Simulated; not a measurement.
Cost and result up the ladder for the cluster Ge2C5 (7 atoms). Total charge 0; singlet. Geometry: r2SCAN-D4/def2-SVP.

Cartesian coordinates in Å:
```
Ge 2.011 -0.156 -0.480
Ge -2.218 0.981 0.591
C 0.000 -1.270 -0.079
C 0.334 0.919 0.394
C -0.721 -0.173 0.397
C 1.081 -1.877 -0.393
C -0.486 1.576 -0.430
```

The program on 4 threads of Arm Neoverse V1 on a shared host. Times are rough, and most runs start from the orbitals of an earlier one. No level here is sound enough to serve as a yardstick. Binding counts from free atoms at the same level (Ge triplet, C triplet; other spins of the atoms weren't run), without zero-point energy or a counterpoise term.

B3LYP takes the VWN-RPA correlation. Correlated methods freeze 23 core orbitals; core or outer-core shells of Ge are correlated, in sets that lack core-valence functions. The rows differ in basis, and correlated rows in double-zeta sets carry the largest basis error. Another isomer (singlet) lies 1.29 eV lower at PBE0-D4/def2-TZVP; other spin states weren't run for this one.

Correlated methods converge slowly with the basis, most of all in double-zeta sets.

| level | functions | wall time | binding energy per atom (eV) | remarks |
| --- | --- | --- | --- | --- |
| PBE-D4/def2-TZVP (with forces) | 251 | 4.1 s | 5.07 | restricted SCF unstable in HF |
| B3LYP-D4/def2-TZVP | 251 | 6 s | 4.66 | restricted SCF unstable in HF |
| PBE0-D4/def2-TZVP | 251 | 6.5 s | 4.80 | restricted SCF unstable in HF |
| r2SCAN-D4/def2-TZVP | 251 | 7.5 s | 4.76 | restricted SCF unstable in HF |
| ωB97M-V/def2-TZVP | 251 | 18 s | 4.66 | restricted SCF unstable in HF |
| CCSD(T)/def2-SVP | 134 | 26 s | 4.36 | large T1 (0.023), restricted SCF unstable |
